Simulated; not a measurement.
`CC(=S)[SiH2]O` + `NC=O` → `CNC=O` + `O[SiH2]C=S`  (substitution at a C–C bond)

Isolated molecules relaxed with PBE0-D4/def2-TZVP; ΔE leaves out vibrations. CCSD(T)/CBS is the MP2 limit (def2-TZVPP, def2-QZVPP) plus CCSD(T) − MP2 in def2-TZVPP, frozen cores. This one scheme is used for every species. Functionals use def2-TZVPP. HSE06 is defined as in plane-wave codes. One conformer a species, not always the lowest.

Is it downhill or uphill in electronic energy at CCSD(T)/CBS, and by how much? (Estimate.)

The program gave: Uphill: ΔE = +0.47 eV.

What do these levels give: LDA (SPW92), revPBE-D4, r2SCAN0-D4, HSE06-D4, ωB97M-V, B2PLYP, PBE-QIDH, PBE, HSE06, CCSD/def2-SVP, HF/def2-TZVPP, CCSD/CBS(def2)? (Estimate.)

Computed: LDA (SPW92) 0.53, revPBE-D4 0.52, r2SCAN0-D4 0.52, HSE06-D4 0.52, ωB97M-V 0.49, B2PLYP 0.47, PBE-QIDH 0.50, PBE 0.50, HSE06 0.50, CCSD/def2-SVP 0.40, HF/def2-TZVPP 0.42, CCSD/CBS(def2) 0.46 eV.

Largest T1 diagnostic among the species: 0.016.

At CCSD(T), def2-SVP lies −0.07 eV from the extrapolated value and def2-TZVPP −0.02 eV. In def2-TZVPP, CCSD(T) changes the Hartree–Fock value by +0.04 eV (the triples alone add +0.01 eV) and MP2 changes it by +0.09 eV.

Wall times of runs on species here (6 to 11 atoms): revPBE-D4/def2-TZVPP single point (4 runs), 0.3 to 3.2 s each; PBE0-D4/def2-TZVP vibrational analysis (4 runs), 7 s to 2.2 min each. They ran on 2 to 4 threads of various AMD EPYC, Arm Neoverse and Intel Xeon processors. The hosts were shared with other jobs. The program was a development build.
